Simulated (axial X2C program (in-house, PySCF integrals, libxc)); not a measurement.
## Photoelectron levels of FlH⁻ by EOM-IP-CCSD

Calculated with an in-house all-electron X2C program for linear molecules (integrals from PySCF): two-component X2C with atomic mean-field Coulomb and Gaunt terms, Gaussian nuclei, basis Fl dyall-acv3z, H dyall-av3z with contracted cores.

R = 2.315 Å (near the PBE0 minimum at charge -1 of the determinant lowest at the starting distance; the state shown can have its own minimum elsewhere).

Hartree–Fock spinors of FlH⁻ (one of each Kramers pair; a window near the gap, which can cut inner shells):

| ω | occupied | ε (eV) | character |
| --- | --- | --- | --- |
| 1/2 | yes | -13.94 | 98% Fl d |
| 5/2 | yes | -13.89 | 100% Fl d |
| 3/2 | yes | -13.88 | 99% Fl d |
| 1/2 | yes | -13.08 | 84% Fl s, 6% H p, 6% H s |
| 1/2 | yes | -4.01 | 72% Fl p, 23% H s |
| 1/2 | yes | -1.33 | 47% Fl p, 38% H s, 5% Fl d |
| 1/2 | no | 2.51 | 92% Fl p, 6% H s |
| 3/2 | no | 2.84 | 99% Fl p |
| 1/2 | no | 2.88 | 99% Fl p |
| 1/2 | no | 3.91 | 89% Fl s, 7% Fl p, 3% H s |
| 1/2 | no | 5.08 | 81% H s, 10% Fl p, 3% Fl d |
| 1/2 | no | 5.45 | 86% Fl d, 9% Fl p, 4% H s |

Vertical detachment energies of FlH⁻ to the states of FlH:

```
Ω of FlH  vertical detachment energy (eV)  above lowest (cm⁻¹)                  ionised spinor  one-hole weight
     1/2                            1.193                    0   46% H sσ, 30% Fl pπ, 9% Fl pσ             0.91
     1/2                            3.842                21362  52% Fl pπ, 30% Fl pσ, 14% H sσ             0.92
```

Question: How far does the lowest EOM-IP-CCSD energy lie from the Koopmans value −ε of the highest filled spinor?

Answer: 1.193 eV against 1.33 eV, a shift of -0.14 eV: relaxation of the final state lowers the energy and the loss of correlation raises it.

This point took 17 s on 1 thread of Intel(R) Xeon(R) Processor @ 2.30GHz, on a shared host.

Reference electrons by ω block (each with its −ω partner): 1/2: 31, 3/2: 17, 5/2: 8, 7/2: 2. 16 electrons of FlH⁻ correlated (inner shells frozen), 94 natural virtual spinors (a truncated set); levels can be off by some tenths of an eV. Roots sought by Ω: (1/2: 4, 3/2: 3, 5/2: 1); the list ends where they run out and leaves out roots under 60 % one-particle weight. The solver can skip a root, and states that need a further excitation, which the method places far too high, are missing though they may lie low or lowest. T1 of the reference 0.010 (Lee–Taylor). Number of frozen shells: Fl 6 s, 5 p, 3 d, 2 f; H none.
